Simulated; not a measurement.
Kohn–Sham single points on C₂H₄ClFSSi (`CC(=S)[SiH](F)Cl`).

```yaml
crystal:
  periodic: [false, false, false]
  atoms:
    - {symbol: C, position_ang: [-0.387387, -1.214769, 0.760617]}
    - {symbol: C, position_ang: [0.622904, -0.257962, 0.239254]}
    - {symbol: S, position_ang: [2.196056, -0.273969, 0.619962]}
    - {symbol: Si, position_ang: [0.122807, 1.138090, -0.902517]}
    - {symbol: F, position_ang: [-0.945963, 0.602429, -1.957133]}
    - {symbol: Cl, position_ang: [-0.790477, 2.578162, 0.221498]}
    - {symbol: H, position_ang: [0.061050, -1.953879, 1.424623]}
    - {symbol: H, position_ang: [-0.888029, -1.717686, -0.074377]}
    - {symbol: H, position_ang: [-1.172002, -0.666986, 1.295690]}
    - {symbol: H, position_ang: [1.264241, 1.715470, -1.624717]}
basis:
  gaussian: {orbitals: def2-TZVPP}
hamiltonian: {xc: pbe, dispersion: d4}
output: {forces: true, orbitals: {seedname: orbitals}}
```

```sh
$ dft run in.yaml --threads 4 --pin off --events-out ev --progress --plain --max-ram 10444MiB
```

Output, abridged:

```
Functional definition: PBE
1618 factors; their error is unknown
mean field evaluation 1: about -36062.4574 eV, gradient 8.4e1 eV
mean field evaluation 2: about -36005.3374 eV, gradient 1.6e2 eV
mean field evaluation 4: about -36077.3287 eV, gradient 2.0e1 eV
mean field evaluation 8: about -36078.3764 eV, gradient 1.2e-1 eV
mean field evaluation 16: about -36078.3373 eV, gradient 7.9e-3 eV
mean field -36078.33727293 eV, -1325.8544400048 hartree, gradient 3.5e-5 eV, S^2 0.000000; 0 other end points of the search recorded, 0 dependent functions left out
reference -36078.33731568 eV, -1325.8544415760 hartree; 36, 36 occupied and 239, 239 virtual orbitals, 1618 factors
Total energy: -36078.64521635 eV, -1325.8657567167 hartree
Atom 0 at    -0.387387    -1.214769     0.760617 Å, force     0.046815     0.014503    -0.010556 eV/Å
Atom 1 at     0.622904    -0.257962     0.239254 Å, force    -0.380057     0.006045    -0.082582 eV/Å
Atom 2 at     2.196056    -0.273969     0.619962 Å, force     0.646230     0.000838     0.150922 eV/Å
Atom 3 at     0.122807     1.138090    -0.902517 Å, force     0.344005     0.044438     0.235018 eV/Å
Atom 4 at    -0.945963     0.602429    -1.957133 Å, force    -0.458367    -0.229053    -0.485978 eV/Å
Atom 5 at    -0.790477     2.578162     0.221498 Å, force    -0.132882     0.252706     0.197886 eV/Å
Atom 6 at     0.061050    -1.953879     1.424623 Å, force     0.084019    -0.160036     0.142190 eV/Å
Atom 7 at    -0.888029    -1.717686    -0.074377 Å, force    -0.129214    -0.101342    -0.157423 eV/Å
Atom 8 at    -1.172002    -0.666986     1.295690 Å, force    -0.179481     0.095584     0.097273 eV/Å
Atom 9 at     1.264241     1.715470    -1.624717 Å, force     0.158931     0.076319    -0.086750 eV/Å
Dipole moment:    -0.134014    -0.224548     0.076723 e Å
```

It took 12 s on 4 threads of a server CPU on a shared host, with 0.45 GiB of host memory at the peak.

The same input with `hamiltonian: {xc: pbe0, dispersion: d4}` and no forces (abridged; 14 s):

```
Functional definition: PBE0
mean field evaluation 16: about -36081.1929 eV, gradient 4.1e-4 eV
mean field -36081.19292630 eV, -1325.9593833307 hartree, gradient 7.3e-5 eV, S^2 0.000000
Total energy: -36081.45682586 eV, -1325.9690814603 hartree
```

With the line `hamiltonian: {xc: {name: r2SCAN0}, dispersion: d4}` and no forces (abridged; 19 s):

```
Functional definition: r2SCAN0
mean field evaluation 16: about -36092.0875 eV, gradient 2.3e-4 eV
mean field -36092.08749239 eV, -1326.3597512496 hartree, gradient 2.6e-5 eV, S^2 0.000000
Total energy: -36092.17811841 eV, -1326.3630816945 hartree
```

The same input with `hamiltonian: {xc: r2scan, dispersion: d4}` (abridged; 16 s):

```
Functional definition: r2SCAN
mean field evaluation 16: about -36093.0245 eV, gradient 7.7e-3 eV
mean field -36093.02450854 eV, -1326.3941859581 hartree, gradient 5.4e-5 eV, S^2 0.000000
Total energy: -36093.10015211 eV, -1326.3969658080 hartree
Atom 0 force    -0.024444    -0.073817     0.039858 eV/Å
Atom 1 force    -0.231430     0.064032    -0.103302 eV/Å
Atom 2 force     0.345532    -0.013397     0.098084 eV/Å
Atom 3 force     0.067233    -0.004667    -0.027068 eV/Å
Atom 4 force    -0.051945    -0.030199    -0.049022 eV/Å
Atom 5 force    -0.030841     0.059156     0.048411 eV/Å
Atom 6 force    -0.015341     0.005007    -0.005311 eV/Å
Atom 7 force    -0.020417     0.013170     0.004149 eV/Å
Atom 8 force    -0.014593    -0.004081    -0.018350 eV/Å
Atom 9 force    -0.023754    -0.015203     0.012551 eV/Å
Dipole moment:    -0.155174    -0.227701     0.067293 e Å
```

Changing it to `hamiltonian: {xc: {name: B97M-V}}` and no forces (abridged; 24 s):

```
Functional definition: B97M-V
mean field evaluation 16: about -36088.7695 eV, gradient 2.3e-3 eV
mean field -36088.76949216 eV, -1326.2378169904 hartree, gradient 3.8e-5 eV, S^2 0.000000
Total energy: -36088.76955218 eV, -1326.2378191959 hartree
```

With the line `hamiltonian: {xc: {name: LC-wPBE}}` and no forces (abridged; 11 s):

```
Functional definition: LC-wPBE
mean field evaluation 16: about -36085.4933 eV, gradient 9.3e-4 eV
mean field -36085.49332178 eV, -1326.1174199495 hartree, gradient 3.8e-5 eV, S^2 0.000000
Total energy: -36085.49332179 eV, -1326.1174199498 hartree
```
